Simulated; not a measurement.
Fr IV, 84 electrons, occupied as [Hg] 6p4 (the NIST ground configuration). All-electron calculation, scalar-relativistic Kohn-Sham, PBE, spin-polarised, spherical densities, finite nucleus; open shells are filled with parallel spins first (spin-orbit coupling, left out, can overturn this in heavy ions); Fermi nuclear charge, rms radius 5.6951 fm. Program: a radial shooting solver on a logarithmic mesh with Libxc functionals.

Normalised radial functions P(r) = r R(r), r in bohr:

| r | 5d up |
|---|---|
| 0.0009051 | 0.0000 |
| 0.001217 | 0.0000 |
| 0.001636 | 0.0001 |
| 0.0022 | 0.0001 |
| 0.002957 | 0.0003 |
| 0.003976 | 0.0007 |
| 0.005345 | 0.0015 |
| 0.007187 | 0.0033 |
| 0.009662 | 0.0070 |
| 0.01299 | 0.0148 |
| 0.01747 | 0.0303 |
| 0.02348 | 0.0599 |
| 0.03182 | 0.1136 |
| 0.04279 | 0.1961 |
| 0.05753 | 0.3034 |
| 0.07734 | 0.4000 |
| 0.104 | 0.4059 |
| 0.1398 | 0.2239 |
| 0.188 | -0.1551 |
| 0.2527 | -0.5315 |
| 0.3398 | -0.5575 |
| 0.4568 | -0.0673 |
| 0.6142 | 0.6606 |
| 0.8257 | 1.1088 |
| 1.119 | 1.0136 |
| 1.505 | 0.6072 |
| 2.023 | 0.2425 |
| 2.72 | 0.0596 |
| 3.656 | 0.0079 |
| 4.916 | 0.0005 |
| 6.609 | 0.0000 |

5d up: eigenvalue -85.479 eV, 2 radial nodes at r = 0.169, 0.470 bohr, <r> = 1.03 bohr, 90 % of the charge inside 1.52 bohr.

Time and hardware: the calculation behind this took 0.41 s on one thread (processor not recorded).
